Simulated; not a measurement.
Isolated molecules relaxed with PBE0-D4/def2-TZVP; ΔE leaves out vibrations. CBS: MP2 limit from def2 TZ/QZ plus the TZ coupled-cluster correction, frozen cores. Functionals use def2-TZVPP. B3LYP here is the variant with VWN-RPA as its local correlation; programs differ in this. Each species was taken in one conformer, which may not be the lowest.

Reaction (ligand exchange at the Si–C bond): `[SiH3]C[SiH]1CO1` + `[SiH3]OCS` → `[SiH3]OCS[SiH3]` + `C[SiH]1CO1`

`[SiH3]C[SiH]1CO1`:

```xyz
13

Si    1.723    1.129    0.006
C     0.449    0.189    1.016
Si   -1.154   -0.069    0.129
C    -1.448   -1.432   -1.014
O    -1.986   -1.486    0.364
H     1.130    2.386   -0.523
H     2.902    1.477    0.841
H     2.169    0.297   -1.141
H     0.859   -0.789    1.286
H     0.258    0.740    1.943
H    -1.971    1.164    0.062
H    -0.699   -2.201   -1.200
H    -2.231   -1.405   -1.769
```

`[SiH3]OCS`:

Z-matrix (Å, degrees):
```
Si
O 1 1.649
H 1 1.479 2 106.2
H 1 1.489 2 110.5 3 -120.0
H 1 1.489 2 110.7 3 120.2
C 2 1.400 1 122.5 3 178.9
S 6 1.798 2 112.1 1 179.7
H 6 1.096 2 111.3 1 62.9
H 6 1.095 2 111.0 1 -57.8
H 7 1.343 6 96.4 2 71.5
```

`[SiH3]OCS[SiH3]`:

```xyz
13

Si   -1.375   -1.714   -0.371
O    -0.185   -0.627   -0.730
C     1.048   -0.607   -0.069
S     1.962    0.919   -0.420
Si    0.514    2.307    0.312
H    -2.541   -1.327   -1.194
H    -0.942   -3.100   -0.695
H    -1.702   -1.651    1.080
H     1.697   -1.419   -0.414
H     0.915   -0.695    1.015
H    -0.622    2.506   -0.620
H     1.237    3.591    0.488
H    -0.007    1.817    1.617
```

`C[SiH]1CO1`:

```xyz
10

C    -0.540    0.681   -1.312
Si    0.542    0.256    0.128
C     0.059   -0.875    1.449
O     0.941   -1.340    0.358
H    -0.966    1.681   -1.198
H    -1.355   -0.040   -1.403
H     0.038    0.669   -2.240
H     1.637    1.231    0.348
H     0.550   -0.884    2.420
H    -0.905   -1.381    1.450
```

```csv
level,ΔE (kcal/mol),difference from CCSD(T)/CBS
PBE-D4,-13.1,-0.5
r2SCAN-D4,-13.2,-0.6
PBE0-D4,-13.0,-0.4
B3LYP-D4,-13.1,-0.5
ωB97X-V,-12.5,0.1
ωB97M-V,-12.4,0.2
B2PLYP,-12.6,0.0
PBE,-12.7,-0.1
r2SCAN,-13.1,-0.5
PBE0,-12.6,0.0
B3LYP,-12.5,0.1
HF/def2-TZVPP,-12.4,0.2
MP2/def2-TZVPP,-12.7,-0.1
SCS-MP2/def2-TZVPP,-12.4,0.2
CCSD/def2-TZVPP,-11.8,0.8
CCSD(T)/def2-TZVPP,-12.0,0.6
HF/def2-QZVPP,-12.3,0.3
MP2/def2-QZVPP,-13.0,-0.4
SCS-MP2/def2-QZVPP,-12.7,-0.1
HF/CBS(def2),-12.3,0.3
MP2/CBS(def2),-13.3,-0.7
CCSD/CBS(def2),-12.4,0.2
CCSD(T)/CBS,-12.6,0
```

Largest T1 diagnostic among the species: 0.013.

CCSD(T)/CBS has its own doubt, a few kJ/mol and more with outer-core shells, so smaller differences from it don't rank the levels.

Wall times of runs on species here (10 to 13 atoms): PBE-D4/def2-TZVPP single point (4 runs), 2 to 3.3 s each; r2SCAN-D4/def2-TZVPP single point (4 runs), 3.2 to 6.5 s each; B97M-V/def2-TZVPP single point (3 runs), 6 to 12 s each; wB97M-V/def2-TZVPP single point (4 runs), 8.5 to 15 s each; PBE0-D4/def2-TZVP relaxation (4 runs), 16 to 80 s each; PBE0-D4/def2-TZVP vibrational analysis (3 runs), 97 s to 2.4 min each. They ran on 2 to 4 threads of various Arm Neoverse and Intel Xeon processors (where recorded). Some hosts were shared, and the program was a development build.
